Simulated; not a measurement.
Consider the ligand exchange at a B–N bond: `NB(F)[SiH3]` + `C=N` → `C=NB(F)[SiH3]` + NH₃.

Program: an electronic-structure code. Geometries: PBE0-D4/def2-TZVP. ΔE: electronic, gas phase. CCSD(T)/CBS is the MP2 limit (def2-TZVPP, def2-QZVPP) plus CCSD(T) − MP2 in def2-TZVPP, frozen cores. This one scheme is used for every species. DFT in def2-TZVPP. One conformer a species, not always the lowest.

CCSD(T)/CBS gives +9.6 kcal/mol.

(1) Another level gave +8.3 kcal/mol. Which?
A. PBE/def2-TZVPP
B. MP2/def2-TZVPP
C. HF/def2-TZVPP
D. PBE0/def2-TZVPP

Largest T1 diagnostic among the species: 0.015.

Results:

(1) D. PBE0 8.3, MP2/def2-TZVPP 9.5, PBE 6.9, HF/def2-TZVPP 12.0 kcal/mol.

In def2-TZVPP, CCSD(T) changes the Hartree–Fock value by −1.8 kcal/mol (the triples alone add −0.4 kcal/mol) and MP2 changes it by −2.5 kcal/mol. From PBE to PBE0 (25 % exact exchange), in def2-TZVPP and without D4, ΔE moves by +1.4 kcal/mol.

CCSD(T)/CBS has its own doubt, a few kJ/mol and more with outer-core shells, so smaller differences from it don't rank the levels.

Wall times of runs on species here (4 to 10 atoms): PBE0-D4/def2-TZVPP single point (4 runs), 0.46 to 3 s each; CCSD(T)/def2-TZVPP single point (4 runs), 1.6 to 93 s each. They ran on 2 to 4 threads of AMD EPYC 7R13 or Arm Neoverse V2 (where recorded). Some hosts were shared, so the times are rough. The program was a development build.
